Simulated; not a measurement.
Reactions of C₄H₁₀ClIn, SMILES `CCC[CH](Cl)[InH2]`.

Program: an electronic-structure code. Geometries: PBE0-D4/def2-TZVP. ΔE: electronic, gas phase. CBS: MP2 limit from def2 TZ/QZ plus the TZ coupled-cluster correction, frozen cores. This one scheme is used for every species. Functionals use def2-TZVPP. Elements past krypton have def2 core potentials. For Ga, In outer-core shells are correlated without core-valence functions, which leaves a few kJ/mol of doubt a bond. Scalar relativity is left out up to krypton. Each species was taken in one conformer, which may not be the lowest. Close contacts that the SMILES don't draw, and that count in the energies: In···O 2.48 Å in `OC[CH2][InH2]`.

| reaction | B97M-V (kcal/mol) | CCSD(T)/def2-SVP (kcal/mol) | RPA@PBE/def2-TZVPP (kcal/mol) | CCSD(T)/CBS(def2) (kcal/mol) |
| --- | --- | --- | --- | --- |
| `CCC[CH](Cl)[InH2]` + `N=C(O)O` → `N=C(O)[O][InH2]` + `CCCCCl` | -21.2 | -20.2 | -19.3 | -19.2 |
| `CCC[CH](Cl)[InH2]` + `CCO` → `OC[CH2][InH2]` + `CCCCCl` | -5.3 | -6.1 | -5.0 | -4.6 |
| `CCC[CH](Cl)[InH2]` + HCl → `[Cl][InH2]` + `CCCCCl` | -39.8 | -37.6 | -34.3 | -35.4 |
| `CCC[CH](Cl)[InH2]` + `[NH2][GaH][OH]` → `[OH][GaH][NH][InH2]` + `CCCCCl` | -15.0 | -16.8 | -15.0 | -13.5 |
| `CCC[CH](Cl)[InH2]` + `CF` → `F[CH2][InH2]` + `CCCCCl` | 3.0 | 4.7 | 4.5 | 6.0 |
| `CCC[CH](Cl)[InH2]` + H₂O → `[OH][InH2]` + `CCCCCl` | -17.8 | -16.1 | -14.8 | -13.6 |

Largest T1 diagnostic: 0.017, for `[OH][InH2]`.

Wall-clock times of runs on species here (2 to 16 atoms): PBE0-D4/def2-TZVPP single point (14 runs), 0.2 to 3.9 s each on 2 to 4 threads, plus one NVIDIA H100 GPU for one of the runs; PBE0-D4/def2-TZVP vibrational analysis (14 runs), 0.8 s to 3 min each on 2 to 4 threads, plus one NVIDIA H100 GPU for 2 of the runs. They ran on various AMD EPYC, Arm Neoverse and Intel Xeon processors (where recorded). Some hosts and some GPUs were shared, and the program was a development build.
